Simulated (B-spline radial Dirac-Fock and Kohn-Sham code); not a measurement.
Pu: input and output of one calculation

ΔSCF core binding energies without Breit or QED terms, calculated with an atomic code on a B-spline grid. Keys: rel is the Hamiltonian (dirac, or spin-free x2c and nr, where L3 and M5 stand for the whole 2p and 3d shells), method is hf or an exchange,correlation pair (spin-unpolarised, also for the hole states), nuc the nuclear model, radius_factor scales its radius, rmax is the box in bohr, h the logarithmic mesh step, order the B-spline order, points the quadrature points per cell, c_factor scales the speed of light, and damp, ndamp, maxit and tol steer the iteration. The run stops when the commutator error falls below 10·tol·max(1, Z/10), or the numerical noise floor, and the energy has settled to about 1e-8 Ha; the virial ratio is −V/T.

Input (task.json):

```json
{"items": [{"Z": 94, "q": 0, "cfg": [[1, 0, 2], [2, 0, 2], [2, 1, 6], [3, 0, 2], [3, 1, 6], [3, 2, 10], [4, 0, 2], [4, 1, 6], [4, 2, 10], [4, 3, 14], [5, 0, 2], [5, 1, 6], [5, 2, 10], [5, 3, 6], [6, 0, 2], [6, 1, 6], [7, 0, 2]], "A": 244, "rrms": 5.8948, "do": "settings", "holes": ["K", "L3", "M5"],
  "settings": [{"rel": "dirac", "method": "hf", "nuc": "fermi", "radius_factor": 1.0, "rmax": 45.0, "h": 0.3, "order": 8, "points": 10, "c_factor": 10.0, "maxit": 60, "damp": 0.5, "ndamp": 3, "tol": 1e-08}]}]}
```

Command: `python xray2_run.py task.json out`

Ground-state iterations:

```
iter   energy (Ha)        error
   1   -27007.39923409  4.27e+00
   2   -27015.89400075  6.50e-01
   3   -27026.64096052  1.80e-01
   4   -27027.32129734  6.15e-02
   5   -27027.43748957  1.17e-02
   6   -27027.44650922  7.85e-03
   7   -27027.44819164  2.62e-03
   8   -27027.44856008  1.28e-03
   9   -27027.44865428  1.72e-04
  10   -27027.44865711  3.82e-05
  11   -27027.44865726  6.02e-06
  12   -27027.44865726  1.17e-06
```

The ground state converged in 12 iterations, with total energy -27027.44866 Ha, virial ratio 1.99860 and highest orbital energy -4.36 eV. ΔSCF binding energies: K (1s) 105767.2 eV, L3 (2p3/2) 17925.8 eV, M5 (3d5/2) 3896.6 eV.
